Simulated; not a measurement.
Ionisation of the californium ion Cf3+, [Rn] 5f9, to [Rn] 5f8 as the strength of local exchange is varied. Method: Dirac Kohn-Sham, Slater X-alpha exchange (alpha = 2/3 is LDA exchange), no correlation, spin-unpolarised, spherical densities, finite nucleus; open shells fill j = l - 1/2 first; Fermi nuclear charge, rms radius 5.84 fm (estimated from 0.836 A^(1/3) + 0.57 fm); computed with a radial shooting solver on a logarithmic mesh with Libxc functionals.

| alpha | E(Cf3+) (hartree) | exchange (hartree) | IE (eV) | -e of the level emptied (eV) | <r> of it (bohr) |
|---|---|---|---|---|---|
| 0.589 | -32987.9706 | -451.1510 | 35.871 | 28.249 (5f7/2) | 1.170 |
| 0.623 | -33014.0240 | -477.5845 | 36.761 | 29.070 (5f7/2) | 1.162 |
| 0.667 | -33047.7717 | -511.8556 | 37.931 | 30.152 (5f7/2) | 1.152 |
| 0.767 | -33124.6038 | -590.0085 | 40.663 | 32.690 (5f7/2) | 1.130 |
| 0.808 | -33156.1582 | -622.1571 | 41.812 | 33.763 (5f7/2) | 1.121 |
| 0.854 | -33191.5975 | -658.2996 | 43.121 | 34.987 (5f7/2) | 1.112 |
| 0.927 | -33247.9180 | -715.8150 | 45.241 | 36.975 (5f7/2) | 1.097 |

NIST Atomic Spectra Database: 37.7 +/- 0.4 eV (semi-empirical). The Delta-SCF value meets it near alpha = 0.66. Spin polarisation and multiplet splitting are left out, so open shells lie too high by an amount that depends on their filling.

Beside tabulated values, note that spin-unpolarised runs miss the spin-polarisation part of the exchange energy of open shells.

Run times: 14 timed runs behind this took 0.2 s of wall time each, on one thread (processor not recorded).
